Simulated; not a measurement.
Coupled-cluster diagnostics for Mo3N3.

Geometry of the doublet (PBE0-D4/def2-SVP):

```xyz
6

Mo   -0.240    0.746   -2.515
Mo   -1.145   -1.022   -1.495
Mo    0.365   -0.176   -0.030
N     0.003   -0.396    3.125
N     0.157   -0.358    2.007
N     0.860    1.206   -1.091
```

In the def2 sets Mo takes a core potential; there is no spin–orbit coupling. Correlated methods freeze 3 core orbitals; core or outer-core shells of Mo are correlated, in sets that lack core-valence functions. In CCSD on the charge 0 doublet the largest single amplitude is 0.16, so its Hartree–Fock determinant may place the open shell otherwise than the density functionals do. No other spin state of charge 0 was run. The geometry of the doublet was relaxed on an unsound state (⟨S²⟩ 2.36, where a pure state has 0.75). Another isomer (doublet) lies 0.12 eV lower at PBE0-D4/def2-TZVP; other spin states weren't run for this one.

(1) Estimate the CCSD(T) correlation energy, the shares of MP2 and (T), T1 and the reference's ⟨S²⟩ for: charge 0, doublet, own geometry in def2-SVP; and the rough time on 4 threads of Arm Neoverse V1 on a shared host.

Answers

(1) 
```csv
state,basis,correlation (eV),MP2 share (%),(T) share (%),T1,⟨S²⟩ (pure),wall time,remarks
"charge 0, doublet, own geometry",def2-SVP,-41.986,91.4,6.7,0.085,5.79 (0.75),8.2 min,"flagged by the program, large T1 (0.085), spin-contaminated (⟨S²⟩ 5.79)"
```
Customary marks for T1 are 0.02 (closed shells), 0.045 (open shells) and about 0.05 (3d metals). T1 exceeds 0.02 in 1 of 1 rows and 0.045 in 1; the higher it lies, the less the single-reference result can be trusted.
